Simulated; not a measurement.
## Worked example: the interaction energy

The pair of Cl⁻ (SMILES [Cl-], atom 1) and CH2F2 (SMILES FCF, atoms 2–6), both closed shells, in one local arrangement (a lower one may exist), relaxed at PBE0-D4/def2-TZVPD:

```tsv
atom	x (Å)	y (Å)	z (Å)
Cl1	0.1719	0.0662	-2.8812
F2	-1.1177	-0.5465	1.1117
C3	-0.0336	0.0236	0.5020
F4	1.0620	-0.3189	1.2465
H5	0.0675	-0.3338	-0.5298
H6	-0.1501	1.1094	0.5507
```

Both fragments are computed in the basis of the whole pair.

Basis: def2-TZVPPD and def2-QZVPPD; cores frozen in the correlated methods.

Energies in eV:

| quantity | pair | first fragment | second fragment |
| --- | --- | --- | --- |
| Hartree–Fock, triple zeta (X = 3) | -18982.37077 | -12505.39480 | -6476.52016 |
| Hartree–Fock, quadruple zeta (X = 4) | -18982.95712 | -12505.71706 | -6476.78276 |
| MP2 correlation, X = 3 | -24.00262 | -5.57307 | -18.37384 |
| MP2 correlation, X = 4 | -26.09595 | -6.11764 | -19.90613 |
| CCSD(T) correlation, X = 3 | -25.56532 | -6.24692 | -19.26503 |

Problem. Work out the interaction energy at the basis limit: extrapolate Hartree–Fock as E(X) = E∞ + A exp(−7.88 √X) and the MP2 correlation as E(X) = E∞ + B X^−2.97 (the exponents that Neese and Valeev fitted for def2-TZVPP and QZVPP, reused here for the diffuse sets), then add CCSD(T) − MP2 in triple zeta.

Solution. Each step is linear, so take the differences first (pair − first fragment − second fragment): Hartree–Fock -0.45581 (X = 3) and -0.45730 (X = 4); MP2 correlation -0.05571 and -0.07218; CCSD(T) correlation -0.05337.
Two points give E∞ = E(4) + w [E(4) − E(3)], with w = 1/(exp(7.88 (2 − √3)) − 1) = 0.1377 for Hartree–Fock and w = 1/((4/3)^2.97 − 1) = 0.7407 for the correlation.
Hartree–Fock: -0.45730 + 0.1377 × (-0.00149) = -0.4575 eV.
MP2 correlation: -0.07218 + 0.7407 × (-0.01647) = -0.0844 eV.
CCSD(T) − MP2: -0.05337 − (-0.05571) = 0.0023 eV.
Sum: -0.4575 + (-0.0844) + 0.0023 = -0.5396 eV, or -12.44 kcal/mol. Plain CCSD(T) in triple zeta gives -0.5092 eV, so the larger basis shifts the result by -0.0304 eV.

The T1 diagnostic stays at or below 0.013.

For scale, one of the runs: CCSD(T)/def2-TZVPPD, 202 basis functions, launched by `dft run in.yaml --threads 4 --pin off --events-out ev --progress --plain --max-ram 9574MiB`. The run took 59 s on 4 CPU threads of an Arm Neoverse V1 (shared host), with 2.7 GiB of host memory at its peak.
